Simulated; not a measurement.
Mo+, configuration [Ar] 3d10 4s2 4p5 4d5 5p1 (not the ground configuration). Method: Dirac Kohn-Sham, RPBE, spin-unpolarised, spherical densities, finite nucleus; open shells fill j = l - 1/2 first; Fermi nuclear charge, rms radius 4.4091 fm; computed with a radial shooting solver on a logarithmic mesh with Libxc functionals.

X-ray form factor f0, the Fourier transform of the density (f0(0) = 41):

| sin(theta)/lambda (1/angstrom) | f0 (electrons) |
|---|---|
| 0.05 | 40.140 |
| 0.1 | 38.064 |
| 0.15 | 35.557 |
| 0.2 | 33.012 |
| 0.25 | 30.584 |
| 0.3 | 28.355 |
| 0.4 | 24.632 |
| 0.5 | 21.810 |
| 0.6 | 19.601 |
| 0.8 | 16.025 |
| 1 | 12.958 |
| 1.25 | 9.900 |
| 1.5 | 7.844 |
| 2 | 5.821 |

The calculation behind this took 0.12 s of wall time on one thread (processor not recorded).
